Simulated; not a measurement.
The numbers below are computed, except where a source is named.
The rutherfordium ion Rf22+, configuration [Xe] 4f14 5d(3/2: 4, 5/2: 5) 5f(5/2: 3, 7/2: 0) 6s2 (not the ground configuration). Level of theory: Dirac Kohn-Sham, PBE, spin-unpolarised, spherical densities, finite nucleus; Fermi nuclear charge, rms radius 5.95 fm (estimated from 0.836 A^(1/3) + 0.57 fm) (a radial shooting solver on a logarithmic mesh with Libxc functionals).

Spin-orbit splittings of the eigenvalues, e(l+1/2) - e(l-1/2), with zeta = 2 splitting/(2l+1) and mean radii in bohr:

shell  occ.  splitting (eV)  zeta (eV)  <r> j=l-1/2  <r> j=l+1/2
2p        6            7191       4794      0.03662      0.04863
3p        6            1710       1140       0.1130       0.1344
3d       10           317.6      127.0       0.1150       0.1211
4p        6           474.9      316.6       0.2570       0.2968
4d       10           82.46      32.98       0.2891       0.3002
4f       14           23.60      6.744       0.2804       0.2856
5p        6           136.0      90.67       0.5265       0.5977
5d        9           21.87      8.747       0.6283       0.6479
5f        3           5.213      1.489       0.7105       0.7195

The run behind this took 0.24 s on one thread (processor not recorded).
